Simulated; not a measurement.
Born–Oppenheimer molecular dynamics of BrClH₄Si (7 atoms, charge 0, multiplicity 1). It starts at the highest image of a converged band. Of that band: Neighbouring images differ by up to 1.8 eV, so the band resolves the path poorly. A vibrational analysis at the climbing image gives one clearly imaginary mode, 850i cm⁻¹: a first-order saddle point.

Computed with RKS PBE-D4/def2-SVP.

```
ensemble                      : NVE (velocity Verlet)
time step                     : 0.5 fs
steps asked                   : 200
starting velocities drawn for : 300 K
seed                          : 3473
```

Frames 5 fs apart, positions in Å, forces in eV/Å.

Velocities at 25.0 fs (Å/ps):

```
Si -9.21 -8.97 -3.54
H 24.37 -28.25 0.51
Cl 2.78 0.93 0.94
H 26.82 10.92 13.40
H -29.54 20.53 -48.51
Br 1.34 2.39 0.90
H 30.99 24.24 28.30
```

```xyz
7
Properties=species:S:1:pos:R:3:forces:R:3 time_fs=25.0 energy_less_start_eV=-0.556 T=1160
Si 0.207 0.069 -0.068 -0.49 -1.89 -1.26
H 0.179 -0.362 1.419 -0.31 0.20 -0.62
Cl 2.089 -0.246 -0.892 0.42 0.09 0.05
H -0.375 1.346 -0.605 -0.23 -0.20 0.34
H -0.475 -1.099 -0.816 -0.17 0.47 0.46
Br 1.395 2.134 1.396 0.61 1.05 0.91
H 0.678 1.091 2.099 0.18 0.29 0.11
7
Properties=species:S:1:pos:R:3:forces:R:3 time_fs=30.0 energy_less_start_eV=-0.701 T=1384
Si 0.160 0.016 -0.091 0.41 -1.15 -1.70
H 0.253 -0.473 1.339 -0.50 0.14 -0.25
Cl 2.104 -0.241 -0.887 -0.20 -0.04 0.08
H -0.281 1.381 -0.500 -0.46 -0.13 0.24
H -0.631 -0.944 -0.987 -0.01 0.08 0.57
Br 1.403 2.148 1.402 0.88 1.27 0.61
H 0.825 1.204 2.286 -0.13 -0.17 0.45
7
Properties=species:S:1:pos:R:3:forces:R:3 time_fs=35.0 energy_less_start_eV=-0.776 T=1500
Si 0.116 -0.045 -0.129 0.92 0.43 -1.90
H 0.215 -0.562 1.223 -0.37 -0.30 0.82
Cl 2.117 -0.237 -0.881 -0.77 -0.13 0.05
H -0.290 1.378 -0.341 -0.36 -0.26 0.06
H -0.797 -0.778 -1.040 -0.14 -0.64 -0.03
Br 1.413 2.165 1.410 0.39 0.21 1.69
H 0.962 1.314 2.535 0.34 0.68 -0.69
7
Properties=species:S:1:pos:R:3:forces:R:3 time_fs=40.0 energy_less_start_eV=-0.881 T=1664
Si 0.080 -0.105 -0.182 0.28 -0.11 -0.15
H 0.088 -0.699 1.235 -0.13 0.14 -0.59
Cl 2.125 -0.233 -0.876 -1.25 -0.14 0.05
H -0.382 1.318 -0.169 -0.09 -0.20 -0.20
H -0.975 -0.741 -1.080 0.57 -0.40 0.07
Br 1.425 2.184 1.422 0.65 0.76 0.56
H 1.161 1.548 2.671 -0.03 -0.05 0.26
7
Properties=species:S:1:pos:R:3:forces:R:3 time_fs=45.0 energy_less_start_eV=-0.911 T=1710
Si 0.046 -0.166 -0.236 -0.04 -0.27 0.38
H -0.068 -0.815 1.144 0.23 0.04 -0.46
Cl 2.125 -0.230 -0.870 -1.50 -0.11 0.06
H -0.497 1.213 -0.042 0.14 0.04 -0.39
H -1.030 -0.803 -1.112 0.73 -0.23 -0.18
Br 1.438 2.204 1.437 0.40 0.37 0.91
H 1.367 1.799 2.829 0.04 0.15 -0.32
7
Properties=species:S:1:pos:R:3:forces:R:3 time_fs=50.0 energy_less_start_eV=-0.979 T=1815
Si 0.012 -0.228 -0.289 0.62 0.28 -0.14
H -0.175 -0.934 0.973 0.29 -0.49 0.76
Cl 2.115 -0.228 -0.863 -1.55 -0.06 0.12
H -0.581 1.117 -0.007 0.21 0.16 -0.44
H -0.928 -0.924 -1.197 0.18 -0.23 -0.70
Br 1.453 2.226 1.454 0.32 0.21 1.26
H 1.575 2.074 2.917 -0.06 0.14 -0.86
7
Properties=species:S:1:pos:R:3:forces:R:3 time_fs=55.0 energy_less_start_eV=-1.160 T=2094
Si -0.017 -0.289 -0.342 0.56 -1.08 0.05
H -0.214 -1.134 0.920 0.26 0.33 -0.30
Cl 2.094 -0.226 -0.855 -1.36 0.01 0.19
H -0.619 1.053 -0.074 0.10 0.08 -0.30
H -0.764 -1.082 -1.416 0.30 0.44 0.10
Br 1.469 2.248 1.474 0.05 0.15 -0.22
H 1.777 2.382 2.852 0.08 0.08 0.47
7
Properties=species:S:1:pos:R:3:forces:R:3 time_fs=60.0 energy_less_start_eV=-1.184 T=2133
Si -0.040 -0.359 -0.395 1.05 -1.12 -0.57
H -0.196 -1.272 0.825 -0.02 0.49 -0.30
Cl 2.064 -0.225 -0.847 -0.93 0.08 0.26
H -0.633 1.007 -0.211 -0.04 -0.10 -0.07
H -0.541 -1.149 -1.621 -0.13 0.52 0.53
Br 1.485 2.271 1.495 0.42 0.38 0.95
H 1.980 2.702 2.820 -0.36 -0.25 -0.80
7
Properties=species:S:1:pos:R:3:forces:R:3 time_fs=65.0 energy_less_start_eV=-1.145 T=2072
Si -0.055 -0.437 -0.453 1.53 0.61 -1.14
H -0.184 -1.320 0.688 -0.36 -0.39 0.83
Cl 2.028 -0.222 -0.836 -0.31 0.12 0.32
H -0.655 0.938 -0.364 -0.14 -0.17 0.18
H -0.355 -1.110 -1.727 -0.77 -0.26 -0.28
Br 1.502 2.295 1.518 0.24 0.23 0.31
H 2.113 2.972 2.647 -0.20 -0.14 -0.23
7
Properties=species:S:1:pos:R:3:forces:R:3 time_fs=70.0 energy_less_start_eV=-1.184 T=2132
Si -0.057 -0.512 -0.519 0.71 -0.19 -0.59
H -0.247 -1.418 0.686 -0.18 0.29 -0.32
Cl 1.990 -0.219 -0.824 0.20 0.11 0.30
H -0.709 0.834 -0.476 -0.17 -0.01 0.32
H -0.333 -1.113 -1.866 -0.60 -0.28 0.23
Br 1.520 2.319 1.542 0.01 -0.04 -0.09
H 2.204 3.220 2.416 0.02 0.12 0.15
7
Properties=species:S:1:pos:R:3:forces:R:3 time_fs=75.0 energy_less_start_eV=-1.220 T=2188
Si -0.054 -0.587 -0.592 -0.75 -0.27 -0.56
H -0.350 -1.466 0.635 0.13 0.29 -0.56
Cl 1.953 -0.216 -0.809 0.58 0.05 0.15
H -0.797 0.721 -0.516 0.07 -0.06 0.23
H -0.448 -1.181 -1.954 -0.06 -0.09 0.69
Br 1.538 2.344 1.565 0.58 0.85 0.46
H 2.277 3.464 2.200 -0.57 -0.77 -0.41
7
Properties=species:S:1:pos:R:3:forces:R:3 time_fs=80.0 energy_less_start_eV=-1.226 T=2198
Si -0.056 -0.664 -0.669 -1.32 0.86 -0.35
H -0.429 -1.468 0.486 0.13 -0.66 0.68
Cl 1.920 -0.212 -0.793 0.80 -0.02 -0.06
H -0.871 0.599 -0.505 0.24 0.05 -0.02
H -0.586 -1.280 -1.910 0.15 -0.30 -0.30
Br 1.558 2.371 1.591 -0.13 -0.24 -0.06
H 2.248 3.572 1.913 0.14 0.31 0.11
```

Of the whole run (100 fs, mean temperature of the second half 2114 K): The conserved energy stayed within 0.055 meV per atom of its start (net change 0.018 meV per atom), so the integration is sound. The kinetic energy rose, since the run started high on the potential surface and went downhill. It ends in pieces (BrH + ClH3Si), so much of that is their flight and rotation, not heat. A run of 0.1 ps of so small a system gives no equilibrium averages. The orbitals stay closed-shell, which can raise the energy where a bond breaks towards radicals; this wasn't checked here.

The run took 2.7 min on 2 threads of Intel(R) Xeon(R) Platinum 8488C (Sapphire Rapids), with other jobs on the host, peak memory 0.14 GiB.
